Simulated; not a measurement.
Polarisability of the rutherfordium ion Rf6+, [Rn] 5f12, at imaginary frequency. Calculated with a radial shooting solver on a logarithmic mesh with Libxc functionals: scalar-relativistic Kohn-Sham, LDA (Slater exchange, Perdew-Wang correlation), spin-unpolarised, spherical densities, finite nucleus; Fermi nuclear charge, rms radius 5.95 fm (estimated from 0.836 A^(1/3) + 0.57 fm). Response by self-consistent Sternheimer equations with the Hartree and adiabatic LDA kernel, the relativistic mass of each level held fixed and spin-orbit coupling left out.

w (hartree),alpha1(iw) (bohr^3)
0.00266,3.207
0.0143,3.207
0.0360,3.206
0.0697,3.203
0.118,3.196
0.186,3.180
0.280,3.146
0.413,3.078
0.605,2.946
0.892,2.703
1.35,2.290
2.12,1.698
3.59,1.028
6.94,0.4517
17.5,0.1093

Static values: alpha1 = 3.207 bohr^3 (0.4752 angstrom^3; uncoupled 6.131). C6 = 18.16, triple-dipole C9 = 41.15 atomic units. One-pole (London) frequency 4 C6 / (3 alpha1^2) = 2.355 hartree, against 3.527 for minus the highest occupied eigenvalue.

The calculation behind this needed 1.1 s (wall time) on one thread (processor not recorded).
